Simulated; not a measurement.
A run on C$_{2}$H$_{8}$BGaGe (`B/C=[C](/[GaH2])[GeH3]`) with other settings.

```yaml
crystal:
  periodic: [false, false, false]
  atoms:
    - {symbol: B, position_ang: [-2.001408, 0.827163, 0.598640]}
    - {symbol: C, position_ang: [-1.159670, -0.417541, 0.247496]}
    - {symbol: C, position_ang: [0.159276, -0.386331, -0.060842]}
    - {symbol: Ga, position_ang: [0.955926, -2.076534, -0.710692]}
    - {symbol: Ge, position_ang: [1.240612, 1.249007, 0.042371]}
    - {symbol: H, position_ang: [-3.196303, 0.775210, 0.635671]}
    - {symbol: H, position_ang: [-1.460946, 1.873559, 0.815462]}
    - {symbol: H, position_ang: [-1.668534, -1.384345, 0.177312]}
    - {symbol: H, position_ang: [2.343853, -2.101336, -1.440898]}
    - {symbol: H, position_ang: [0.094817, -3.371849, -0.485367]}
    - {symbol: H, position_ang: [1.133139, 1.921566, 1.419803]}
    - {symbol: H, position_ang: [2.707276, 0.835736, -0.185033]}
    - {symbol: H, position_ang: [0.851972, 2.255685, -1.053924]}
basis:
  gaussian: {orbitals: "6-31G*"}
total_charge: 1
magnetization: {spin_polarized: true, initial_magnetization: 1}
hamiltonian: {xc: {name: wPBEh}}
accuracy: high
scf: {lower_state_search: light}
output: {forces: true}
```

```sh
$ dft run in.yaml --threads 4 --pin off --events-out ev --progress --plain --max-ram 10444MiB
```

Output, abridged:

```
Functional definition: wPBEh
2880 factors; integrals over basis functions are off by at most 1.3e-8 eV
137 factors; integrals over basis functions are off by at most 1.9e-9 eV
mean field evaluation 1: about -111718.6569 eV, gradient 4.7e1 eV
mean field evaluation 2: about -111612.8882 eV, gradient 1.2e2 eV
mean field evaluation 4: about -111728.2096 eV, gradient 2.7e1 eV
mean field evaluation 8: about -111732.6502 eV, gradient 7.7e-1 eV
mean field evaluation 16: about -111732.6553 eV, gradient 6.9e-3 eV
mean field evaluation 32: about -111732.6553 eV, gradient 3.7e-6 eV
mean field -111732.65527751 eV, -4106.0993463346 hartree, gradient 5.2e-8 eV, S^2 0.756439; 3 other end points of the search recorded, 0 dependent functions left out
reference -111732.65528333 eV, -4106.0993465486 hartree; 44, 43 occupied and 87, 88 virtual orbitals, 2880 factors
Total energy: -111732.65528333 eV, -4106.0993465486 hartree
Atom 0 at    -2.001408     0.827163     0.598640 Å, force    -0.959266     1.536287     0.224461 eV/Å
Atom 1 at    -1.159670    -0.417541     0.247496 Å, force     2.678517    -1.559489    -1.009953 eV/Å
Atom 2 at     0.159276    -0.386331    -0.060842 Å, force    -3.631126     1.129180     1.130703 eV/Å
Atom 3 at     0.955926    -2.076534    -0.710692 Å, force     1.146706    -1.680165    -0.944721 eV/Å
Atom 4 at     1.240612     1.249007     0.042371 Å, force     1.908741     1.088093     0.015196 eV/Å
Atom 5 at    -3.196303     0.775210     0.635671 Å, force     0.181226    -0.261855    -0.049659 eV/Å
Atom 6 at    -1.460946     1.873559     0.815462 Å, force     0.121756    -0.182643     0.004913 eV/Å
Atom 7 at    -1.668534    -1.384345     0.177312 Å, force    -0.289816    -0.095185     0.292778 eV/Å
Atom 8 at     2.343853    -2.101336    -1.440898 Å, force    -0.095118     0.442634     0.139969 eV/Å
Atom 9 at     0.094817    -3.371849    -0.485367 Å, force    -0.295701     0.375200     0.251661 eV/Å
Atom 10 at     1.133139     1.921566     1.419803 Å, force    -0.278570    -0.358315     0.126187 eV/Å
Atom 11 at     2.707276     0.835736    -0.185033 Å, force    -0.144223    -0.100657    -0.004925 eV/Å
Atom 12 at     0.851972     2.255685    -1.053924 Å, force    -0.343125    -0.333087    -0.176609 eV/Å
Dipole moment:    -0.443685    -0.206707     0.058009 e Å
```

Run time 13 s (4 threads of an Intel Xeon 6975P-C on a shared host); peak host memory 1.2 GiB.
